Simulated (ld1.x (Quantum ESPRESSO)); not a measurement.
Configuration tests for Rh (TM)

rhodium (Rh), norm-conserving Troullier–Martins (Kleinman–Bylander form), made with ld1.x (Quantum ESPRESSO) 7.5 (PBE, fully relativistic). Core [Ar] 3d10 4s2, reference 4p6 4d8 5s0.5 5p0.5. Waves: 5s (bound): rc 2.20 bohr; 4p (bound): rc 1.50 bohr; 4f channel at -0.05 Ry: rc 2.35 bohr; 4d (bound): rc 1.15 bohr. Local part: the d channel. Core correction: a·sin(br)/r model core, default radius (core density twice the valence density).

Open shells are filled in proportion to 2j + 1 (rel_dist='average').

Occupied shells without a wave of their own: 5p. They enter only through the test configuration that unscreens the potential, and ld1.x also counts them in the model core charge.

Energies are relative to the spin-unpolarised reference configuration 4p6 4d8 5s0.5 5p0.5; without spin polarisation the order of configurations can differ from experiment. The d channel is local and has no spin–orbit splitting in the pseudo-atom. The frozen-core shift is the all-electron ΔE with the core orbitals held at their reference shape minus the fully relaxed ΔE.

ld1.x takes every shell without a wave as core, so the model core holds the 5p electrons as well and exchange and correlation see them twice. This cancels in the reference configuration, but the file is broken for other ones, and its errors say nothing about a proper core correction.

```json
{"valence configuration": "4p6 4d8 5s1 5p0", "charge": "0", "ΔE all-electron (eV)": "-1.758", "error AE − PS (meV)": "-11", "frozen-core shift (meV)": "0.0"}
{"valence configuration": "4p6 4d8 5s0 5p0", "charge": "+1", "ΔE all-electron (eV)": "5.704", "error AE − PS (meV)": "-64", "frozen-core shift (meV)": "+0.1"}
{"valence configuration": "4p6 4d7 5s0 5p0", "charge": "+2", "ΔE all-electron (eV)": "25.214", "error AE − PS (meV)": "-117", "frozen-core shift (meV)": "+5.0"}
{"valence configuration": "4p6 4d7 5s1 5p1", "charge": "0", "ΔE all-electron (eV)": "4.856", "error AE − PS (meV)": "-5.7", "frozen-core shift (meV)": "+5.4"}
{"valence configuration": "4p6 4d7 5s1 5p0", "charge": "+1", "ΔE all-electron (eV)": "9.369", "error AE − PS (meV)": "-50", "frozen-core shift (meV)": "+4.7"}
{"valence configuration": "4p6 4d9 5s0 5p0", "charge": "0", "ΔE all-electron (eV)": "-2.670", "error AE − PS (meV)": "-23", "frozen-core shift (meV)": "+2.2"}
{"valence configuration": "4p6 4d7 5s2 5p0", "charge": "0", "ΔE all-electron (eV)": "0.721", "error AE − PS (meV)": "-59", "frozen-core shift (meV)": "+5.7"}
```

Levels in the configuration 4p6 4d9 5s0 5p0:

```
   level  all-electron (eV)  pseudo (eV)
4p j=1/2            -50.085      -50.100
4p j=3/2            -46.223      -46.240
4d j=3/2             -3.816       -3.630
4d j=5/2             -3.456       -3.630
```

Note: ghost state, extra bound levels that the all-electron valence spectrum of the same l lacks: s at -131.7 eV. A true bound ghost makes a file unfit for plane-wave use.

Timing: the calculation behind this took 3.9 s on one thread (processor not recorded).
